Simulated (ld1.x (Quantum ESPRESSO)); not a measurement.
**Cutoff test, Tb, RRKJ**

* Element: Tb (Z = 65)
* Generator: ld1.x (Quantum ESPRESSO) 7.5
* Type: norm-conserving RRKJ (Kleinman–Bylander form)
* Functional: LDA (PZ)
* Relativity: scalar-relativistic
* Frozen core: [Kr] 4d10
* Valence charge: 19
* Reference configuration: 4f9 5s2 5p6 5d0 6s1 6p0 (charge +1)
* Partial waves: 5p (bound): rc 1.75 bohr; 5d (bound, empty): rc 3.35 bohr; 4f (bound): rc 1.40 bohr; 5s (bound): rc 1.45 bohr
* Local potential: the s channel
* Core correction: Bessel-smoothed model core, default radius (core density twice the valence density)

Occupied shells without a wave of their own: 6s. They enter only through the test configuration that unscreens the potential, and ld1.x also counts them in the model core charge.

The pseudo-atom Hamiltonian at the reference potential is diagonalised in spherical Bessel functions j_l(qr) that vanish at 20 bohr, with q² up to the cutoff. All-electron valence levels (Ry): 5p -2.3094, 6p -0.4073, 5d -0.5306, 4f -0.7107, 5s -3.9777, 6s -0.6622.

How do the lowest levels (Ry) of each channel move with the cutoff, and are there ghosts?

```csv
cutoff (Ry),p #1,p #2,d #1,d #2,f #1,f #2,s #1,s #2,Σ f·Δε (mRy)
8,-2.1289,-0.3865,-0.5053,-0.1418,-0.0759,0.0161,-3.3791,-0.5899,8072.3
18,-2.1898,-0.3951,-0.5305,-0.1464,-0.0761,0.0154,-3.8566,-0.6480,6691.3
30,-2.2838,-0.4046,-0.5306,-0.1464,-0.0762,0.0152,-3.9451,-0.6643,5933.0
50,-2.3091,-0.4078,-0.5306,-0.1464,-0.0765,0.0146,-3.9645,-0.6661,5738.5
80,-2.3094,-0.4078,-0.5306,-0.1464,-0.3640,-0.0730,-3.9764,-0.6678,3123.8
120,-2.3094,-0.4078,-0.5306,-0.1464,-0.7082,-0.0745,-3.9775,-0.6679,23.2
180,-2.3094,-0.4078,-0.5306,-0.1464,-0.7105,-0.0745,-3.9777,-0.6679,2.4
300,-2.3094,-0.4078,-0.5306,-0.1464,-0.7107,-0.0745,-3.9777,-0.6679,0.2
400,-2.3094,-0.4078,-0.5306,-0.1464,-0.7108,-0.0745,-3.9777,-0.6679,0.0
```

Result: no extra level below or beside the all-electron valence levels (p, d, f, s tested); 10 mRy is reached at 160 Ry and 1 mRy at 230 Ry.

ld1.x takes every shell without a wave as core, so the model core holds the 6s electrons as well and exchange and correlation see them twice. This cancels in the reference configuration, but the file is broken for other ones, and its errors say nothing about a proper core correction. 5 of 9 tests not solved or not reliable.

The run behind this took 10 s of wall time on one thread (processor not recorded).
